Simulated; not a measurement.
`[F][Zn][BH][SiH3]` + `C[SeH]` → `C[Se]B[SiH3]` + `[F][ZnH]` at 400 K and 1 bar (cleavage of the B–Zn bond).

Computed with an electronic-structure code on PBE0-D4/def2-TZVP structures; ΔE is electronic, products minus reactants. CCSD(T)/CBS adds triple-zeta CCSD(T) − MP2 to the extrapolated MP2 energy (def2 sets, frozen cores). For Se outer-core shells are correlated without core-valence functions, which leaves a few kJ/mol of doubt a bond. Scalar relativity is left out up to krypton. Each species was taken in one conformer, which may not be the lowest.

| species | CCSD(T)/CBS energy (Eh) | H − E (kJ/mol) | S (J/(mol·K)) |
| --- | --- | --- | --- |
| `[F][Zn][BH][SiH3]` | -2194.43736 | 132.1 | 387.4 |
| `C[SeH]` | -2441.15625 | 135.4 | 284.5 |
| `C[Se]B[SiH3]` | -2756.84434 | 231.5 | 399.6 |
| `[F][ZnH]` | -1878.79355 | 36.6 | 246.9 |

H − E and S are ideal-gas, rigid-rotor, harmonic terms from PBE0-D4/def2-TZVP, for one conformer and one mirror image of each species. 1 Eh = 2625.50 kJ/mol, R = 8.31446 J/(mol·K).

By hand: ΔE, ΔH, ΔS and ΔG.

ΔE = (-2756.84434) + (-1878.79355) − (-2194.43736) − (-2441.15625) = -0.04428 Eh = -116.3 kJ/mol. Δ(H − E) = 231.5 + 36.6 − 132.1 − 135.4 = 0.6, so ΔH = -115.7 kJ/mol. ΔS = 399.6 + 246.9 − 387.4 − 284.5 = -25.4 J/(mol·K). ΔG = -115.7 − 400 × (-25.4)/1000 = -105.5 kJ/mol.

By hand: the equilibrium constant, and the temperature at which ΔG would vanish if ΔH and ΔS stayed fixed.

log₁₀ K = −ΔG/(RT ln 10) = 13.8. ΔG = 0 at ΔH/ΔS = 4555 K, far beyond where these terms or the molecules hold.

ΔH outweighs TΔS. A doubt of 5 kJ/mol in ΔE shifts log₁₀ K by 0.7 here. Other conformers and mirror images would add mixing entropy, several J/(mol·K) or more a flexible species. These are equilibria of isolated gas molecules and say nothing of rates. Largest T1 diagnostic: 0.018 (customary marks: 0.02 for closed shells, 0.045 for open ones).

Wall times of runs on species here (3 to 11 atoms): PBE0-D4/def2-TZVP relaxation (4 runs), 4.9 s to 2.1 min each; PBE0-D4/def2-TZVP vibrational analysis (4 runs), 9.5 s to 3.3 min each. They ran on 2 to 4 threads of various AMD EPYC and Arm Neoverse processors (where recorded). Some hosts were shared, so the times are rough. The program was a development build.
